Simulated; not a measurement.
`FC1OCC1=[Se]` → `F/C([SeH])=C1/CO1`  (isomerisation)

Computed with an electronic-structure code on PBE0-D4/def2-TZVP structures; ΔE is electronic, products minus reactants. CCSD(T)/CBS is the MP2 limit (def2-TZVPP, def2-QZVPP) plus CCSD(T) − MP2 in def2-TZVPP, frozen cores. For Se outer-core shells are correlated without core-valence functions, which leaves a few kJ/mol of doubt a bond. Scalar relativity is left out up to krypton. Each species was taken in one conformer, which may not be the lowest.

```csv
species,MP2/def2-QZVPP energy (Eh)
`FC1OCC1=[Se]`,-2691.19584
`F/C([SeH])=C1/CO1`,-2691.16214
```

Question: Work out ΔE.

Answer: ΔE = (-2691.16214) − (-2691.19584) = 0.03370 Eh = +88.5 kJ/mol. CCSD(T)/CBS gives +88.8 kJ/mol.

Largest T1 diagnostic among the species: 0.015.

From PBE to PBE0 (25 % exact exchange), in def2-TZVPP and without D4, ΔE moves by +8.6 kJ/mol.

Wall-clock times of runs on species here: CCSD(T)/def2-TZVPP single point (2 runs), 3.8 to 4.3 min each. They ran on 4 threads of AMD EPYC 7B13 or Arm Neoverse V2. Shared hosts; development build.
